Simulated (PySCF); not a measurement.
N₂O, charge -1, doublet, geometry from GFN2-xTB (a state made from the parent by changing its charge; the spin is typed, not shown lowest); HF/aug-cc-pVDZ, IEF-PCM(acetonitrile) in PySCF.

Here is a job for PySCF.
```python
from pyscf import gto, scf, solvent

mol = gto.M(
    atom='''
N    -1.179342   -0.176333    0.018981
N    -0.091704    0.304388   -0.081768
O     1.112165   -0.112049    0.054938
''',
    basis='aug-cc-pvdz',
    charge=-1,
    spin=1,
    verbose=4,
)

mf = scf.UHF(mol)
mf = mf.PCM()
mf.with_solvent.method = 'IEF-PCM'
mf.with_solvent.eps = 35.688
mf.with_solvent.vdw_scale = 1.4
mf.kernel()
```

What the program printed (banner, timings and long lists left out):

```
PySCF version 2.14.0

[INPUT] verbose = 4
[INPUT] num. atoms = 3
[INPUT] num. electrons = 23
[INPUT] charge = -1
[INPUT] spin (= nelec alpha-beta = 2S) = 1
[INPUT] symmetry False subgroup None
[INPUT] Mole.unit = angstrom
[INPUT] Symbol           X                Y                Z      unit          X                Y                Z       unit  Magmom
[...]
nuclear repulsion = 57.7832682724751
number of shells = 24
number of NR pGTOs = 105
number of NR cGTOs = 69
basis = aug-cc-pvdz
ecp = {}

******** <class 'pyscf.solvent._attach_solvent.PCMUHF'> ********
method = PCMUHF
initial guess = minao
damping factor = 0
level_shift factor = 0
DIIS = <class 'pyscf.scf.diis.CDIIS'>
diis_start_cycle = 1
diis_space = 8
diis_damp = 0
SCF conv_tol = 1e-09
SCF conv_tol_grad = None
SCF max_cycles = 50
direct_scf = True
direct_scf_tol = 1e-13
number electrons alpha = 12  beta = 11
******** <class 'pyscf.solvent.pcm.PCM'> (In testing) ********

WARN: PCM is an experimental feature. It is still in testing.
Features and APIs may be changed in the future.

lebedev_order = 29 (302 grids per sphere)
eps = 35.688
frozen = False
Set gradient conv threshold to 3.16228e-05
PCM E_diel = -4.56010425719337e-06
Solvent Energy = -4.56010425719337e-06
init E= -183.868983806931

PCM E_diel = -0.0968392055447502
Solvent Energy = -0.0968392055447502
cycle= 1 E= -183.684808102711  delta_E= 0.184  |g|= 0.477  |ddm|= 2.14
PCM E_diel = -0.0946454458930103
Solvent Energy = -0.0946454458930103
cycle= 2 E= -183.73121296493  delta_E= -0.0464  |g|= 0.37  |ddm|= 0.929
PCM E_diel = -0.0948399164237088
Solvent Energy = -0.0948399164237088
cycle= 3 E= -183.782402375109  delta_E= -0.0512  |g|= 0.0478  |ddm|= 0.255
PCM E_diel = -0.0946856225047268
Solvent Energy = -0.0946856225047268
cycle= 4 E= -183.7852145054  delta_E= -0.00281  |g|= 0.0246  |ddm|= 0.201
PCM E_diel = -0.0948246506984111
Solvent Energy = -0.0948246506984111
cycle= 5 E= -183.786088284732  delta_E= -0.000874  |g|= 0.0173  |ddm|= 0.084
PCM E_diel = -0.0948322290523934
Solvent Energy = -0.0948322290523934
cycle= 6 E= -183.786668098149  delta_E= -0.00058  |g|= 0.0109  |ddm|= 0.0531
PCM E_diel = -0.0948736175789815
Solvent Energy = -0.0948736175789815
cycle= 7 E= -183.787269935924  delta_E= -0.000602  |g|= 0.00846  |ddm|= 0.0516
PCM E_diel = -0.0949009185151666
Solvent Energy = -0.0949009185151666
cycle= 8 E= -183.787690239181  delta_E= -0.00042  |g|= 0.00685  |ddm|= 0.0427
PCM E_diel = -0.0949319592164575
Solvent Energy = -0.0949319592164575
cycle= 9 E= -183.788129682199  delta_E= -0.000439  |g|= 0.00518  |ddm|= 0.0631
PCM E_diel = -0.0949521484773452
Solvent Energy = -0.0949521484773452
cycle= 10 E= -183.788348395656  delta_E= -0.000219  |g|= 0.00445  |ddm|= 0.0399
PCM E_diel = -0.0949639681819236
Solvent Energy = -0.0949639681819236
cycle= 11 E= -183.788493190491  delta_E= -0.000145  |g|= 0.00405  |ddm|= 0.0249
PCM E_diel = -0.0949880474949099
Solvent Energy = -0.0949880474949099
cycle= 12 E= -183.78876769132  delta_E= -0.000275  |g|= 0.00314  |ddm|= 0.0536
PCM E_diel = -0.0950369591043032
Solvent Energy = -0.0950369591043032
cycle= 13 E= -183.788972345586  delta_E= -0.000205  |g|= 0.00162  |ddm|= 0.0749
PCM E_diel = -0.0950317430706199
Solvent Energy = -0.0950317430706199
cycle= 14 E= -183.788979349381  delta_E= -7e-06  |g|= 0.0011  |ddm|= 0.00605
PCM E_diel = -0.0950406006754127
Solvent Energy = -0.0950406006754127
cycle= 15 E= -183.788985167331  delta_E= -5.82e-06  |g|= 0.000537  |ddm|= 0.00825
PCM E_diel = -0.0950512022683547
Solvent Energy = -0.0950512022683547
cycle= 16 E= -183.788987455309  delta_E= -2.29e-06  |g|= 0.000326  |ddm|= 0.0123
PCM E_diel = -0.0950453126524071
Solvent Energy = -0.0950453126524071
cycle= 17 E= -183.788987365802  delta_E= 8.95e-08  |g|= 0.000249  |ddm|= 0.00684
PCM E_diel = -0.0950492139264801
Solvent Energy = -0.0950492139264801
cycle= 18 E= -183.788987823694  delta_E= -4.58e-07  |g|= 5.73e-05  |ddm|= 0.00426
PCM E_diel = -0.0950486709722314
Solvent Energy = -0.0950486709722314
cycle= 19 E= -183.788987828528  delta_E= -4.83e-09  |g|= 3.11e-05  |ddm|= 0.000677
PCM E_diel = -0.0950489820113833
Solvent Energy = -0.0950489820113833
cycle= 20 E= -183.788987833341  delta_E= -4.81e-09  |g|= 7.96e-06  |ddm|= 0.000444
PCM E_diel = -0.0950489068063027
Solvent Energy = -0.0950489068063027
cycle= 21 E= -183.788987833562  delta_E= -2.21e-10  |g|= 3.45e-06  |ddm|= 6.38e-05
PCM E_diel = -0.0950488969839323
Solvent Energy = -0.0950488969839323
Extra cycle  E= -183.788987833582  delta_E= -2.01e-11  |g|= 2.24e-06  |ddm|= 7.36e-06
converged SCF energy = -183.788987833582  <S^2> = 0.84793163  2S+1 = 2.0956447
```
